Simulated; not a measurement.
```yaml
crystal:
  periodic: [false, false, false]
  atoms:
    - {symbol: Nb, position_ang: [0.000912, 0.000381, 0.011159]}
    - {symbol: Cl, position_ang: [0.015125, 0.011261, 2.345807]}
    - {symbol: Cl, position_ang: [-0.015796, -0.009717, -2.324546]}
    - {symbol: C, position_ang: [2.144297, 0.032052, -0.014795]}
    - {symbol: H, position_ang: [2.460474, -1.026266, -0.087808]}
    - {symbol: H, position_ang: [2.558866, 0.463007, 0.909562]}
    - {symbol: H, position_ang: [2.532883, 0.576868, -0.889405]}
    - {symbol: C, position_ang: [-1.100263, 1.839894, -0.006008]}
    - {symbol: H, position_ang: [-1.804382, 1.881957, -0.851968]}
    - {symbol: H, position_ang: [-0.347611, 2.641554, -0.132795]}
    - {symbol: H, position_ang: [-1.640059, 2.005122, 0.939066]}
    - {symbol: C, position_ang: [-1.043628, -1.871776, 0.023193]}
    - {symbol: H, position_ang: [-2.121022, -1.617865, 0.030539]}
    - {symbol: H, position_ang: [-0.812889, -2.459425, 0.925352]}
    - {symbol: H, position_ang: [-0.826918, -2.467027, -0.877343]}
basis:
  gaussian: {orbitals: def2-TZVP, fitting: {mean_field: cc-pVTZ-jkfit}}
hamiltonian: {xc: {name: SPW92}}
scf: {omitted_lower_state_checks: [starts]}
```

```sh
$ dft run in.yaml --threads 2 --pin off --events-out ev --progress --plain --max-ram 32768MiB --backend cpu
```

Q: Predict how the program answers.

A: The program refused the input.
```
Functional definition: SPW92
Error: [file] the basis set cc-pVTZ-JKFIT has no functions for Nb
```

Timing: the run behind this (15 atoms in its input) lasted 0.1 s of wall time on 2 threads of AMD EPYC 7R13. The host was shared with other jobs. The program was a development build.
